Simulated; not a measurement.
A set of 12 reactions (hydrogenolysis), with CCSD(T)/CBS values in kJ/mol:

```json
{"reaction": "`BC(=O)N=C` + H₂ → `BC=O` + `C=N`", "ΔE": "-8.5"}
{"reaction": "`C[Si](N)(O)Br` + H₂ → `C[SiH](N)O` + HBr", "ΔE": "99.1"}
{"reaction": "`OC(O)(O)[SiH2]F` + H₂ → `OC(O)O` + `F[SiH3]`", "ΔE": "-45.2"}
{"reaction": "`OC(O)(O)[SiH2]F` + H₂ → `OC(O)(O)[SiH3]` + H–F", "ΔE": "113.0"}
{"reaction": "`OC(O)(F)Cl` + H₂ → `OC(F)Cl` + H₂O", "ΔE": "-66.7"}
{"reaction": "`CC[Si]Cl` + H₂ → `CC[SiH]` + HCl", "ΔE": "126.1"}
{"reaction": "`C=NBI` + H₂ → `BI` + `C=N`", "ΔE": "87.6"}
{"reaction": "`CNC(C)=N` + H₂ → `CNC=N` + CH₄", "ΔE": "-40.7"}
{"reaction": "`O[SiH]([SiH3])[SeH]` + H₂ → `[SiH3][SiH2][SeH]` + H₂O", "ΔE": "68.4"}
{"reaction": "`C[C@@H]1O[C@H]1F` + H₂ → `FC1CO1` + CH₄", "ΔE": "-47.2"}
{"reaction": "`[CH3][InH][CH2]F` + H₂ → `F[CH2][InH2]` + CH₄", "ΔE": "-37.8"}
{"reaction": "`OC1CC1` + H₂ → `C1CC1` + H₂O", "ΔE": "-103.8"}
```

Computed with an electronic-structure code on PBE0-D4/def2-TZVP structures; ΔE is electronic, products minus reactants. CCSD(T)/CBS is the MP2 limit (def2-TZVPP, def2-QZVPP) plus CCSD(T) − MP2 in def2-TZVPP, frozen cores. This one scheme is used for every species. Functionals use def2-TZVPP. B3LYP here is the variant with VWN-RPA as its local correlation; programs differ in this. def2 core potentials past Kr. For Br, I, In, Se outer-core shells are correlated without core-valence functions, which leaves a few kJ/mol of doubt a bond. Scalar relativity is left out up to krypton. Each species was taken in one conformer, which may not be the lowest. Close contacts that the SMILES don't draw, and that count in the energies: O···B 1.66 Å in `BC(=O)N=C`.

Q: Give the mean, mean absolute and largest difference (level minus CCSD(T)/CBS, kJ/mol) for: r2SCAN-D4, PBE0-D4, B3LYP-D4, ωB97X-V, ωB97M-V, B2PLYP, r2SCAN, B3LYP, HF/def2-TZVPP, CCSD/def2-TZVPP, CCSD(T)/def2-TZVPP, SCS-MP2/def2-QZVPP, MP2/CBS(def2), CCSD/CBS(def2). (Best estimate.)

A: The calculation gave: 
| level | mean | mean absolute | largest |
| --- | --- | --- | --- |
| r2SCAN-D4 | 8.3 | 9.6 | 29.4 |
| PBE0-D4 | 2.4 | 6.0 | 24.4 |
| B3LYP-D4 | 3.0 | 6.1 | 14.4 |
| ωB97X-V | 1.5 | 4.2 | 11.0 |
| ωB97M-V | 3.1 | 4.7 | 11.2 |
| B2PLYP | -1.6 | 4.7 | -8.3 |
| r2SCAN | 7.0 | 9.0 | 28.0 |
| B3LYP | -4.5 | 7.5 | -14.6 |
| HF/def2-TZVPP | -18.4 | 18.9 | -36.6 |
| CCSD/def2-TZVPP | -6.5 | 6.6 | -13.0 |
| CCSD(T)/def2-TZVPP | -2.0 | 3.2 | -7.2 |
| SCS-MP2/def2-QZVPP | -0.3 | 1.9 | -5.5 |
| MP2/CBS(def2) | 6.1 | 6.6 | 12.5 |
| CCSD/CBS(def2) | -4.5 | 4.5 | -8.3 |

The largest T1 diagnostic in the set is 0.021, for `BC=O` (customary mark 0.02).

CCSD(T)/CBS is a level of theory with its own doubt, and the functionals carry their triple-zeta basis error, so these figures describe this set and don't rank the functionals.

Wall times of runs on species here (2 to 13 atoms): PBE0-D4/def2-TZVPP single point (31 runs), 0.05 to 7 s each on 2 to 4 threads; r2SCAN-D4/def2-TZVPP single point (31 runs), 0.2 to 9.5 s each on 2 to 4 threads; B97M-V/def2-TZVPP single point (25 runs), 0.15 to 14 s each on 2 to 4 threads; wB97M-V/def2-TZVPP single point (31 runs), 0.15 to 21 s each on 2 to 4 threads; PBE0-D4/def2-TZVP relaxation (31 runs), 0.15 s to 1.8 min each on 2 to 4 threads, plus one NVIDIA H100 GPU for one of the runs; PBE0-D4/def2-TZVP vibrational analysis (25 runs), 0.15 s to 3 min each on 2 to 4 threads. They ran on various AMD EPYC, Arm Neoverse and Intel Xeon processors (where recorded). Some hosts and some GPUs were shared, and the program was a development build.
